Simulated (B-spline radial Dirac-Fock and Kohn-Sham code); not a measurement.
**Scattering functions of Au⁵³⁺**

System: gold as Au⁵³⁺, [Ar] 3d8.

The computed values come from a radial B-spline solver: Dirac-Fock orbitals of the configuration average with a finite nucleus. f₀ is the Fourier transform of the spherical electron density, S the Waller-Hartree incoherent function, and s = sin θ/λ.

| s (Å⁻¹) | f₀ | S |
| --- | --- | --- |
| 0 | 26.000 | 0.000 |
| 0.09 | 25.966 | 0.029 |
| 0.11 | 25.949 | 0.044 |
| 0.14 | 25.918 | 0.071 |
| 0.17 | 25.879 | 0.105 |
| 0.2 | 25.833 | 0.145 |
| 0.25 | 25.739 | 0.225 |
| 0.3 | 25.625 | 0.323 |
| 0.36 | 25.463 | 0.462 |
| 0.44 | 25.203 | 0.685 |
| 0.54 | 24.813 | 1.017 |
| 0.65 | 24.304 | 1.448 |
| 0.79 | 23.549 | 2.081 |
| 0.97 | 22.427 | 3.010 |
| 1.17 | 21.029 | 4.148 |
| 1.43 | 19.067 | 5.713 |
| 1.74 | 16.674 | 7.584 |
| 2.11 | 13.971 | 9.679 |
| 2.57 | 11.117 | 11.949 |
| 3.12 | 8.611 | 14.157 |
| 3.8 | 6.706 | 16.275 |
| 4.62 | 5.478 | 18.215 |
| 5.62 | 4.589 | 19.992 |

f₀ starts at the number of electrons, 26, and has fallen to half at s ≈ 2.27 Å⁻¹. The sum of ⟨r²⟩ over the electrons is 0.5703 bohr².
